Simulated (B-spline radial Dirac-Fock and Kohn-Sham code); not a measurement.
## Binding energies of Cl⁷⁺

System: Cl⁷⁺ in the configuration [He] 2s2 2p6, inside a Watson sphere of charge -7 and radius 2.2 Å (a model of the Madelung potential; inside it an electron's potential energy is raised by 45.8 eV); nuclear rms radius 3.3654 fm (A = 35).

Model: multi-electron Dirac-Fock with separately optimised hole states, Breit and Lamb-shift corrections added in first order. Program: an atomic code on a B-spline grid. No correlation. Energies are counted from the vacuum level.

All terms are in eV, carry their sign (relaxation lowers the binding energy) and add up to the binding energy; ⟨r⟩ is the mean radius of the orbital in the initial state.

```csv
subshell,−ε (Koopmans),relaxation,Gaunt,retardation,QED,binding energy,⟨r⟩ (bohr)
K (1s),2957.5,-20.73,-2.03,0.09,-0.83,2934.0,0.091
L1 (2s),374.4,-2.31,-0.11,0.00,-0.07,371.9,0.436
L2 (2p1/2),305.9,-3.11,-0.20,0.02,0.01,?,0.398
L3 (2p3/2),304.1,-3.07,-0.13,0.02,0.01,300.9,0.400
```

Q: Which binding energy belongs in the row of L2 (2p1/2)?

A: 302.6 eV, the sum of the terms in that row (to rounding).

For the deepest level, K (1s), the Breit terms make up -0.066 % of the binding energy, QED -0.028 % and orbital relaxation -0.706 %.

Values without a named source are computed, but for edge energies of neutral atoms, which are taken from tables.
